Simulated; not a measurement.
The gradient vanishes at this geometry of SeF2 (point group D∞h).

```xyz
3

Se     0.0000     0.0000     0.0000
F      0.0000     0.0000     1.8511
F      0.0000     0.0000    -1.8511
```
Charge 0, spin multiplicity 1.

### Question
Is this stationary point a minimum or a saddle point for PBE/def2-TZVP, restricted? Give the evidence from the Hessian.

### Answer
First-order saddle, 246i cm⁻¹. Vibrational wavenumbers (cm⁻¹): 246i, 261, 532, 537. The two bends (246i and 261) would be degenerate for a cylindrically symmetric state; their splitting shows that the restricted closed-shell solution breaks that symmetry at the linear geometry. The count of one imaginary mode holds for this solution; the triplet was not computed. The lowest imaginary mode moves mainly F2, F3, Se1. Stepping along it and relaxing lowers the energy by 1.78 eV: the bonds are kept, in a shape that is bent, 98° (that point against this one: F–Se 1.76 against 1.85 Å; sorted bond angles differing by up to 82°), and the point group is then C2v (minimum).
